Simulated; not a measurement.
`C[SiH2]C(C)F`. Total charge 0; spin multiplicity 1.

Z-matrix (Å, degrees):
```
C
Si 1 1.867
H 1 1.092 2 111.4
H 1 1.092 2 110.1 3 120.1
H 1 1.092 2 110.8 3 -120.2
C 2 1.904 1 110.5 3 -63.8
H 2 1.491 1 111.1 3 55.6
H 2 1.488 1 110.8 3 176.2
F 6 1.406 2 107.4 1 -60.1
C 6 1.510 2 114.8 1 61.0
H 6 1.097 2 109.6 1 -175.1
H 10 1.093 6 110.7 2 -177.7
H 10 1.092 6 111.4 2 -57.3
H 10 1.093 6 110.0 2 62.8
```

(1) What are the harmonic wavenumbers in cm⁻¹ at PBE0-D4/def2-TZVP (finite differences of forces, unscaled)? (Estimate.)

(2) Is this a minimum?

(3) Give the ideal-gas thermochemistry at 298.15 K and 1 bar (rigid rotor, harmonic oscillator; point group C1, symmetry number 1).

(4) And at 400, 500, 600, 800 and 1000 K?

Answers

(1) Computed: 62, 131, 156, 216, 235, 334, 440, 493, 603, 669, 691, 762, 881, 887, 913, 944, 1000, 1081, 1141, 1275, 1283, 1336, 1398, 1450, 1452, 1471, 1495, 2200, 2220, 3037, 3048, 3055, 3124, 3129, 3140, 3142.

(2) Yes, all 36 modes are real.

(3) Zero-point energy 292.4 kJ/mol; H(298) − E = 315.2 kJ/mol; entropy 355.8 J/(mol·K), of which translation 165.3, rotation 112.0, vibration 78.5; G(298) − E = 209.1 kJ/mol. Modes under 100 cm⁻¹ are hindered rotations or soft bends, so the harmonic entropy is rough.

(4) 
```
T (K)  H − E (kJ/mol)  S (J/mol/K)  G − E (kJ/mol)
  400           329.0        395.4           170.8
  500           345.2        431.5           129.5
  600           363.6        465.0            84.6
  800           405.7        525.3           -14.5
 1000           453.2        578.2          -125.0
```

Wall times of runs on this molecule (14 atoms): PBE0-D4/def2-TZVP relaxation, 27 s; PBE0-D4/def2-TZVP vibrational analysis, 3.3 min. They ran on 4 threads of Arm Neoverse V2. The hosts were shared, and the program was a development build.
